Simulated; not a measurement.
Reactions of `[CH3][Al]([GaH2])[Br]`.

Gas-phase electronic energies from the program, PBE0-D4/def2-TZVP geometries. CBS: MP2 limit from def2 TZ/QZ plus the TZ coupled-cluster correction, frozen cores. This one scheme is used for every species. def2 core potentials past Kr. For As, Br, Ga, I outer-core shells are correlated without core-valence functions, which leaves a few kJ/mol of doubt a bond. Scalar relativity is left out up to krypton. Each species was taken in one conformer, which may not be the lowest.

Problem. Order these by ΔE at CCSD(T)/CBS, lowest first. (Estimate.)
A. `[CH3][Al]([GaH2])[Br]` + `CC(C)S` → `[SH][GaH2]` + `C[CH](C)[Al]([CH3])[Br]`
B. `[CH3][Al]([GaH2])[Br]` + `C[SiH3]` → `[CH3][AlH][Br]` + `C[SiH2][GaH2]`
C. `[CH3][Al]([GaH2])[Br]` + HI → `[GaH2][I]` + `[CH3][AlH][Br]`
D. `[CH3][Al]([GaH2])[Br]` + `BN` → `B[NH][GaH2]` + `[CH3][AlH][Br]`
E. `[CH3][Al]([GaH2])[Br]` + HCl → `[CH3][Al]([Cl])[GaH2]` + HBr
F. `[CH3][Al]([GaH2])[Br]` + `[AsH3]` → `[GaH2][AsH2]` + `[CH3][AlH][Br]`

Solution. C (-116.0 kJ/mol), A (-102.2 kJ/mol), F (-36.3 kJ/mol), D (-17.1 kJ/mol), E (+3.2 kJ/mol), B (+17.2 kJ/mol).

Largest T1 diagnostic: 0.013, for `[SH][GaH2]`.

Wall-clock times of runs on species here: PBE0-D4/def2-TZVP vibrational analysis (16 runs), 1.5 s to 3 min each. They ran on 2 to 4 threads of various AMD EPYC and Arm Neoverse processors (where recorded), plus one NVIDIA H100 GPU for 3 of the runs. Some shared hosts and GPUs; development build.
